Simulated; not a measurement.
I₂Sn, charge +1, doublet, at a GFN2-xTB geometry (such geometries of metal compounds can be far from the true shape) (a state made from the parent by changing its charge; the spin is typed, not shown lowest) (core potentials on I, Sn).

The input:
Input:
```yaml
crystal:
  periodic: [false, false, false]
  atoms:
    - {symbol: Sn, position_ang: [-0.00242820, -0.00227352, 1.36744649]}
    - {symbol: I, position_ang: [0.99109659, -1.68231466, -0.64606286]}
    - {symbol: I, position_ang: [-0.98880584, 1.68445949, -0.64398100]}
basis:
  gaussian:
    orbitals: def2-QZVPP.json
hamiltonian:
  xc: r2scan
total_charge: 1
magnetization: {spin_polarized: true, initial_magnetization: 1}
```
The basis file holds def2-QZVPP in the JSON format of the Basis Set Exchange.

Task: What does this run give for the <S^2>, number of basis functions, total energy?

Result: 
```json
{
  "<S^2>": "0.758",
  "number_of_basis_functions": "246",
  "total_energy": "-809.8314 Eh"
}
```

Task: Roughly what does it cost on one core?

Result: roughly 2.7 core-minutes.
